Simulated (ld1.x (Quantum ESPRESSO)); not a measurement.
# How hard is this manganese PAW potential?

- Element: Mn (Z = 25)
- Generator: ld1.x (Quantum ESPRESSO) 7.5
- Type: PAW
- Functional: PBE
- Relativity: scalar-relativistic
- Frozen core: [Ne] 3s2
- Valence charge: 13
- Reference configuration: 3p6 3d5 4s2 4p0
- Partial waves: 4s (bound): rcut 1.90, rcutus 2.15 bohr; 4s channel at 3.1 Ry: rcut 1.90, rcutus 2.15 bohr; 3p (bound): rcut 1.45, rcutus 1.80 bohr; 4p (bound, empty): rcut 1.45, rcutus 1.80 bohr; 3d (bound): rcut 1.15, rcutus 1.60 bohr; 3d channel at 0.4 Ry: rcut 1.15, rcutus 1.60 bohr; 4f channel at -0.15 Ry: rcut 1.80, rcutus 2.35 bohr; 4f channel at 0.75 Ry: rcut 1.80, rcutus 2.35 bohr
- Local potential: all-electron potential smoothed inside 1.85 bohr (lloc = -2)
- Core correction: Bessel-smoothed model core inside 1.65 bohr
- Augmentation charge: BESSEL, radius 0.90 bohr

The pseudo-atom Hamiltonian at the reference potential is diagonalised in spherical Bessel functions j_l(qr) that vanish at 20 bohr, with q² up to the cutoff. All-electron valence levels (Ry): 4s -0.3754, 3p -4.0125, 4p -0.1007, 3d -0.4976.

Problem. How do the lowest levels (Ry) of each channel move with the cutoff, and are there ghosts?

Solution.

```tsv
cutoff (Ry)	s #1	s #2	p #1	p #2	p #3	d #1	d #2	f #1	f #2	Σ f·Δε (mRy)
8	-0.3749	0.0030	-3.6372	-0.0470	0.0616	0.0508	0.1193	0.1098	0.2320	4995.3
15	-0.3753	0.0030	-3.9792	-0.0615	0.0565	-0.0557	0.0650	0.1098	0.2320	2410.3
25	-0.3753	0.0030	-4.0114	-0.0724	0.0533	-0.4202	0.0583	0.1098	0.2320	394.0
45	-0.3754	0.0030	-4.0125	-0.1000	0.0466	-0.4970	0.0578	0.1098	0.2320	3.7
60	-0.3754	0.0030	-4.0125	-0.1004	0.0466	-0.4974	0.0578	0.1098	0.2320	1.4
90	-0.3754	0.0030	-4.0125	-0.1007	0.0465	-0.4976	0.0578	0.1098	0.2320	0.2
400	-0.3754	0.0030	-4.0125	-0.1007	0.0465	-0.4977	0.0578	0.1098	0.2320	0.0
```

Result: no extra level below or beside the all-electron valence levels (s, p, d, f tested); 10 mRy is reached at 40 Ry and 1 mRy at 70 Ry.

Test run stopped at test 4 of 7 (negative rho), 1 before it not solved.

The run behind this took 3.3 s on one thread (processor not recorded).
